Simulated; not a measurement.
Reactions of C2H8FNSi (`CN([SiH3])CF`).

Program: an electronic-structure code. Geometries: PBE0-D4/def2-TZVP. ΔE: electronic, gas phase. CCSD(T)/CBS is the MP2 limit (def2-TZVPP, def2-QZVPP) plus CCSD(T) − MP2 in def2-TZVPP, frozen cores. This one scheme is used for every species. Each species was taken in one conformer, which may not be the lowest.

Task: Order these by ΔE at CCSD(T)/CBS, lowest first. (Best estimate.)
A. `CN([SiH3])CF` + `OC1N[SiH2]1` → `CN1[SiH2]C1O` + `FCN[SiH3]`
B. `CN([SiH3])CF` + `OC(F)F` → `FCOC(F)F` + `CN[SiH3]`
C. `CN([SiH3])CF` + `FBS` → `FBSCF` + `CN[SiH3]`
D. `CN([SiH3])CF` + `[BH2][AlH][OH]` → `[BH2][AlH][O][SiH3]` + `CNCF`
E. `CN([SiH3])CF` + `CC=N` → `C/C=N\[SiH3]` + `CNCF`

Result: D (-66.6 kJ/mol), A (-10.7 kJ/mol), E (+11.4 kJ/mol), C (+24.0 kJ/mol), B (+35.6 kJ/mol).

Largest T1 diagnostic: 0.014, for `FBS`.

Wall time of a run on species here: CCSD(T)/def2-QZVPP single point, 3.1 min. It ran on 2 threads (processor not recorded). Development build of the program.
